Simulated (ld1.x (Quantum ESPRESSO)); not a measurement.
## PBEsol RRKJ dataset for La (Z = 57), scalar-relativistic all-electron reference.

- Element: La (Z = 57)
- Generator: ld1.x (Quantum ESPRESSO) 7.5
- Type: norm-conserving RRKJ (Kleinman–Bylander form)
- Functional: PBEsol
- Relativity: scalar-relativistic
- Frozen core: [Xe]
- Valence charge: 3
- Reference configuration: 4f0 5d1.5 6s1.5 6p0
- Partial waves: 6p (bound, empty): rc 3.65 bohr; 5d (bound): rc 3.90 bohr; 4f (bound, empty): rc 1.90 bohr; 6s (bound): rc 3.55 bohr
- Local potential: the s channel
- Core correction: none
- rho0: 0.02

All-electron outer shells of the reference configuration (PBEsol, scalar-relativistic, ld1.x):

```tsv
shell	level (eV)	outermost node (bohr)	outermost maximum (bohr)
5s	-38.12	0.77	1.41
5p	-21.63	0.83	1.58
4f	-3.55	–	0.75
6s	-3.42	1.87	3.88
5d	-2.60	0.95	2.24
6p	-1.18	2.22	5.05
```

**Question.** Does the generator finish with these settings?

**Answer.** No. ld1.x (Quantum ESPRESSO) 7.5 stopped with "compute_chi: n is too large": the Bessel-function wave could not be built (negative determinant in compute_phi), and the routine for χ then failed on it.

Time and hardware: the calculation behind this lasted 0.11 s of wall time on one thread (processor not recorded).
